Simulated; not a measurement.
Input (CCSD(T)/def2-QZVPPD):
A basis named .json is the Basis Set Exchange file of that set.

Input:
```yaml
crystal:
  periodic: [false, false, false]
  atoms:
    - {symbol: Mg, position_ang: [-0.00000000, -0.00000000, -2.12540836]}
    - {symbol: I, position_ang: [0.00000000, 0.00000000, 0.48122453]}
basis:
  gaussian:
    orbitals: def2-QZVPPD.json
magnetization: {spin_polarized: true, initial_magnetization: 1}
correlation: {method: ccsd_t, electrons: outside_noble_gas}
```

Output:

```
Functional definition: HF
integrals: 0.62 GiB planned
980 factors; integrals over basis functions are off by at most 1.3e-3 eV
mean field: 0.62 GiB planned
mean field evaluation 1: about -13505.3691 eV, gradient 7.4e0 eV
mean field evaluation 2: about -13505.3763 eV, gradient 7.4e0 eV
mean field evaluation 4: about -13506.1810 eV, gradient 1.6e0 eV
mean field evaluation 8: about -13506.2687 eV, gradient 3.8e-1 eV
mean field evaluation 16: about -13506.2731 eV, gradient 1.6e-6 eV
mean field evaluation 32: about -13502.8033 eV, gradient 4.7e-1 eV
mean field evaluation 64: about -13502.4865 eV, gradient 6.2e0 eV
mean field -13506.27307009 eV, -496.3463804453 hartree, gradient 1.6e-6 eV, S^2 0.752391; 2 other end points of the search recorded, 0 dependent functions left out
determinant -13506.27307009 eV, -496.3463804453 hartree, with singles and doubles -13511.44536663 eV, -496.5364588370 hartree
determinant -13503.15911313 eV, -496.2319446375 hartree, with singles and doubles -13508.42134856 eV, -496.4253282227 hartree
determinant -13502.82172019 eV, -496.2195456757 hartree, with singles and doubles -13508.12395348 eV, -496.4143991551 hartree
14 core orbitals not correlated
reference -13506.27307009 eV, -496.3463804453 hartree; 5, 4 occupied and 135, 136 virtual orbitals, 980 factors
second order -4.69441513 eV of doubles, -0.00000000 eV of singles
coupled cluster: 1.31 GiB planned
cycle   1  -5.11172796 eV  change   -2.6e-1 eV  update   1.7e-2
cycle   2  -5.12269703 eV  change   -1.1e-2 eV  update   5.4e-3
cycle   3  -5.12296795 eV  change   -2.7e-4 eV  update   2.8e-3
cycle   4  -5.12357475 eV  change   -6.1e-4 eV  update   1.2e-3
cycle   5  -5.12394450 eV  change   -3.7e-4 eV  update   5.1e-4
cycle   6  -5.12397923 eV  change   -3.5e-5 eV  update   1.8e-4
cycle   7  -5.12399417 eV  change   -1.5e-5 eV  update   6.2e-5
cycle   8  -5.12400436 eV  change   -1.0e-5 eV  update   2.4e-5
cycle   9  -5.12400002 eV  change    4.3e-6 eV  update   8.4e-6
perturbative correction -0.24292068 eV, -0.0089271702 hartree
Total energy: -13511.63999079 eV, -496.5436111431 hartree
```
